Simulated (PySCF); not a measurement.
# Eu(OCH3)2 at several levels of theory

Computed with PySCF 2.14.0 (density fitting, no spin-orbit coupling) at the geometry relaxed with PBE0:

```xyz
11
Eu(OCH3)2 (singlet in the valence; each metal's 4f electrons, 7 of them, lie in its core potential, out of spins and levels)
Eu    0.0000    0.0000   -0.5892
O     1.9573    0.0000    0.3567
C     3.0813    0.0000    1.1438
H     4.0231    0.0000    0.5503
H     3.1442    0.8874    1.8122
H     3.1442   -0.8874    1.8122
O    -1.9573    0.0000    0.3567
C    -3.0813    0.0000    1.1438
H    -4.0231    0.0000    0.5503
H    -3.1442   -0.8874    1.8122
H    -3.1442    0.8874    1.8122
```

| level | basis | state | HOMO (eV) | gap (eV) | charge on Eu1 (e) | population of f-type functions on Eu1 (polarisation alone where 4f lies in the core) | dipole about the centre of mass (D) | largest force component (eV/Å) |
| --- | --- | --- | --- | --- | --- | --- | --- | --- |
| PBE0 | Eu lcecp-0-SVP with ECP53, O def2-SVP, C def2-SVP, H def2-SVP | singlet | – | – | 0.97 | 0.04 | 4.60 | 0.02 |
| B3LYP | the same | singlet | – | – | 0.91 | 0.04 | 4.55 | 0.22 |
| HF | the same | singlet | – | – | 1.27 | 0.04 | 5.22 | 0.87 |

In the lcecp rows the 4f levels are missing from HOMO and gap, and the state counts the valence alone.

Charges are Mulliken's, which hang on the basis. The relaxation used the grid (50, 194), these runs (75, 302) or, all-electron (x2c bases, spin-free X2C Hamiltonian), (99, 590).

Q: What does PBE0 with Eu lcecp-0-TZVP with ECP53, O def2-TZVP, C def2-TZVP, H def2-TZVP give here?

A: state singlet, charge on Eu1 (e) 1.22, population of f-type functions on Eu1 (polarisation alone where 4f lies in the core) 0.05, dipole about the centre of mass (D) 4.90, largest force component (eV/Å) 0.46. Time: 15 s on 2 threads of AMD EPYC 9R45 96-Core Processor (Zen 5), on a shared host, from free ions and atoms.

A frequency check found unstable modes (2, the lowest at -23 cm⁻¹), so the relaxed geometry is a saddle point, or these are noise. An lcecp potential fixes the number of 4f electrons, so in runs with it no electron can move into or out of that shell.
